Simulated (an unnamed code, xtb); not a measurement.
PBE against B3LYP (VWN5) for GaF3, multiplicity 1. Each level is taken at its own relaxed geometries (xtb for GFN2-xTB; the unnamed code for the rest; where no basis is named, def2-TZVP; correlated levels with the program's default frozen cores; DFT functionals carry a dispersion term only where D3 is named).

The structure compared is the lowest at B3LYP (VWN5) among those that both levels reach and that pass the checks made (modes over 15 cm⁻¹, clear bonding, no singlet with degenerate open orbitals and, where defined, T1 under 0.022 for singlets or 0.03 for open shells and <S²> within 0.1 of the pure value). Its geometry at B3LYP (VWN5):

```xyz
4

Ga     0.0000     0.0000     0.0000
F     -1.4191    -0.9836     0.1639
F     -0.1157     1.5774    -0.7116
F      1.5347    -0.5938     0.5477
```
Charge 0, spin multiplicity 1.

```
quantity                               GFN2-xTB    PBE  B3LYP (VWN5)    MP2  PBE − B3LYP (VWN5)
-------------------------------------  --------  -----  ------------  -----  ------------------
mean F–Ga bond (Å)                        1.732  1.746         1.734  1.726              +0.012
highest mode (cm⁻¹)                         501    712           739    759                 -26
harmonic zero-point energy (kcal/mol)      2.54   3.71          3.85   3.97               -0.15
```

The ab initio and DFT runs are restricted. MP2 started from a stationary point reached with B3LYP (VWN5)/def2-TZVP. Only some starts were tried; other isomers or loose complexes may lie lower. Modes are matched by rank, not by symmetry. 

B3LYP (VWN5) is itself an approximate functional, so these are differences between two approximations. Differences are taken before rounding.
Bonds are judged by distance (1.2 times the sum of covalent radii, 1.32 for bridging hydrogen, 1.5 where pieces are held stiffly; atoms across a flat four-ring of two O, N, S or halogen bridges, and doubly bridged s-block atoms, are not joined).
